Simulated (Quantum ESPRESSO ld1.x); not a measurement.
Input file for ld1.x (Quantum ESPRESSO 7.5):

```
 &input
    zed=95.0,
    iswitch=1,
    rel=2,
    dft='REVPBE',
    config='[Rn] 5f7',
    rel_dist='average',
    verbosity='high',
    lsmall=.true.,
    prefix='ld1',
    max_out_wfc=37,
    file_charge='ld1.rho',
 /
```

Command: `OMP_NUM_THREADS=1 ld1.x < ld1.in > ld1.out`

Output (excerpt):

```
     Program LD1 v.7.5 starts

     --------------------------- All-electron run ----------------------------

     dirac relativistic calculation

     atomic number is 95.00
     dft =REVPBE   lsd =0 sic =0 latt =0  beta=0.20 tr2=1.0E-14
     Exchange-correlation= REVPBE
                           (   1   4   4   4   0   0   0)
     mesh =2145 r(mesh) =  99.29777 a.u. xmin = -8.00 dx = 0.00800
     1 Ry =  13.60569312 eV, c = 137.03599908

     n l j   nl                  e(Ry)          e(Ha)          e(eV)
     Spin orbit split results
     1 0 0.5 1S 1( 2.00)   -9213.261869366   -4606.630934683-125352.8136564
     2 0 0.5 2S 1( 2.00)   -1742.491121194    -871.245560597 -23707.7994645
     2 1 0.5 2P 1( 2.00)   -1681.218562264    -840.609281132 -22874.1438308
     2 1 1.5 2P 1( 4.00)   -1350.558196218    -675.279098109 -18375.2803625
     3 0 0.5 3S 1( 2.00)    -445.004378449    -222.502189224  -6054.5930116
     3 1 0.5 3P 1( 2.00)    -417.297444844    -208.648722422  -5677.6209756
     3 1 1.5 3P 1( 4.00)    -340.452167206    -170.226083603  -4632.0877101
     4 0 0.5 4S 1( 2.00)    -116.157939055     -58.078969528  -1580.4092726
     4 1 0.5 4P 1( 2.00)    -103.582022606     -51.791011303  -1409.3052126
     4 1 1.5 4P 1( 4.00)     -83.223874591     -41.611937296  -1132.3184982
     3 2 1.5 3D 1( 4.00)    -297.438367998    -148.719183999  -4046.8551580
     3 2 2.5 3D 1( 6.00)    -282.150839371    -141.075419685  -3838.8577349
     5 0 0.5 5S 1( 2.00)     -26.808010228     -13.404005114   -364.7415604
     5 1 0.5 5P 1( 2.00)     -21.817792774     -10.908896387   -296.8461931
     5 1 1.5 5P 1( 4.00)     -16.818847483      -8.409423742   -228.8320775
     4 2 1.5 4D 1( 4.00)     -63.464991706     -31.732495853   -863.4852012
     4 2 2.5 4D 1( 6.00)     -59.764965851     -29.882482925   -813.1437849
     6 0 0.5 6S 1( 2.00)      -4.712003025      -2.356001513    -64.1100672
     5 2 1.5 5D 1( 4.00)      -9.559095571      -4.779547785   -130.0581209
     5 2 2.5 5D 1( 6.00)      -8.815964413      -4.407982206   -119.9473064
     4 3 2.5 4F 1( 6.00)     -33.759187224     -16.879593612   -459.3171415
     4 3 3.5 4F 1( 8.00)     -32.768418976     -16.384209488   -445.8370527
     6 1 0.5 6P 1( 2.00)      -3.271361808      -1.635680904    -44.5091449
     6 1 1.5 6P 1( 4.00)      -2.487717592      -1.243858796    -33.8471221
     5 3 2.5 5F 1( 3.00)      -1.212463546      -0.606231773    -16.4964069
     5 3 3.5 5F 1( 4.00)      -1.126358966      -0.563179483    -15.3248944
     Averaged results
     1 0     1S 1( 2.00)   -9213.261869366   -4606.630934683-125352.8136564
     2 0     2S 1( 2.00)   -1742.491121194    -871.245560597 -23707.7994645
     2 1     2P 1( 6.00)   -1460.778318233    -730.389159117 -19874.9015186
     3 0     3S 1( 2.00)    -445.004378449    -222.502189224  -6054.5930116
     3 1     3P 1( 6.00)    -366.067259752    -183.033629876  -4980.5987986
     4 0     4S 1( 2.00)    -116.157939055     -58.078969528  -1580.4092726
     4 1     4P 1( 6.00)     -90.009923930     -45.004961965  -1224.6474030
     3 2     3D 1(10.00)    -288.265850822    -144.132925411  -3922.0567041
     5 0     5S 1( 2.00)     -26.808010228     -13.404005114   -364.7415604
     5 1     5P 1( 6.00)     -18.485162580      -9.242581290   -251.5034494
     4 2     4D 1(10.00)     -61.244976193     -30.622488097   -833.2803514
     6 0     6S 1( 2.00)      -4.712003025      -2.356001513    -64.1100672
     5 2     5D 1(10.00)      -9.113216876      -4.556608438   -123.9916322
     4 3     4F 1(14.00)     -33.193033940     -16.596516970   -451.6142336
     6 1     6P 1( 6.00)      -2.748932331      -1.374466165    -37.4011297
     5 3     5F 1( 7.00)      -1.163260929      -0.581630464    -15.8269712

     final scf error:  6.7E-15 reached in  37 iterations

     Etot =  -61041.659685 Ry,  -30520.829843 Ha, -830514.089396 eV

     Ekin =   76361.374249 Ry,   38180.687124 Ha, 1038949.424476 eV
     Encl = -158955.666342 Ry,  -79477.833171 Ha,-2162702.016413 eV
     Eh   =   22570.363118 Ry,   11285.181559 Ha,  307085.434263 eV
     Exc  =   -1017.730710 Ry,    -508.865355 Ha,  -13846.931722 eV
```

Run on one thread of a shared host, so times are rough (Intel(R) Xeon(R) Processor @ 2.60GHz): 0.86 s of CPU time, 1.9 s wall, 37 iterations on 2145 mesh points.
